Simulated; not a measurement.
The numbers below are computed, except where a source is named.
I V, 49 electrons, occupied as [Kr] 4d10 5s1 5p1 5d1 (not the ground configuration).

Code: a radial shooting solver on a logarithmic mesh with Libxc functionals. Model: Dirac Kohn-Sham, PBE, spin-unpolarised, spherical densities, finite nucleus; open shells fill j = l - 1/2 first; Fermi nuclear charge, rms radius 4.75 fm.

Energy parts (eV):
| part | energy |
|---|---|
| total | -193583.531 |
| kinetic | 205180.976 |
| electron-nucleus | -468094.982 |
| Hartree | 74229.888 |
| exchange-correlation | -4899.413 |

Orbitals (lengths in bohr, moments of r in powers of bohr; <r^-3> diverges for s and p1/2):
\begin{tabular}{lrrrrrr}
orbital & occ. & eigenvalue (eV) & <r^-3> & <1/r> & <r^4> & <r> \\ \hline
1s1/2 & 2 & -33008.40 & - & 56.84 & 2.642e-06 & 0.02722 \\
2s1/2 & 2 & -5139.986 & - & 13.26 & 0.0004493 & 0.1167 \\
2p1/2 & 2 & -4825.817 & - & 13.25 & 0.0002868 & 0.09846 \\
2p3/2 & 4 & -4527.059 & 5231 & 12.22 & 0.0003442 & 0.1041 \\
3s1/2 & 2 & -1076.744 & - & 4.731 & 0.01932 & 0.3137 \\
3p1/2 & 2 & -946.8075 & - & 4.641 & 0.01843 & 0.3040 \\
3p3/2 & 4 & -890.5763 & 1006 & 4.387 & 0.02121 & 0.3155 \\
3d3/2 & 4 & -661.6083 & 161.0 & 4.241 & 0.01729 & 0.2864 \\
3d5/2 & 6 & -649.7838 & 148.9 & 4.176 & 0.01807 & 0.2901 \\
4s1/2 & 2 & -229.1230 & - & 1.903 & 0.5592 & 0.7390 \\
4p1/2 & 2 & -183.7185 & - & 1.793 & 0.6948 & 0.7710 \\
4p3/2 & 4 & -172.7272 & 197.0 & 1.712 & 0.7996 & 0.7987 \\
4d3/2 & 4 & -99.5115 & 24.31 & 1.468 & 1.508 & 0.9029 \\
4d5/2 & 6 & -97.7636 & 22.29 & 1.448 & 1.579 & 0.9134 \\
5s1/2 & 1 & -59.7043 & - & 0.7446 & 17.49 & 1.768 \\
5p1/2 & 1 & -47.7870 & - & 0.6633 & 27.22 & 1.966 \\
5p3/2 & 0 & -46.1106 & 30.24 & 0.6402 & 30.61 & 2.027 \\
5d3/2 & 1 & -29.4782 & 3.017 & 0.4933 & 86.24 & 2.609 \\
5d5/2 & 0 & -29.2614 & 2.798 & 0.4895 & 88.75 & 2.629 \\
\end{tabular}

The highest occupied level is 5d3/2 at -29.478 eV. The configuration is held as typed, so some empty levels lie below it. The electron density at the nucleus is 2.49e+05 e/bohr^3. Summed over all electrons, <r^2> = 32.61 bohr^2, which gives a Langevin (diamagnetic) susceptibility term of -25.8 x 10^-6 cm^3/mol.

Cost: the run behind this took 0.13 s (wall time) on one thread (processor not recorded).
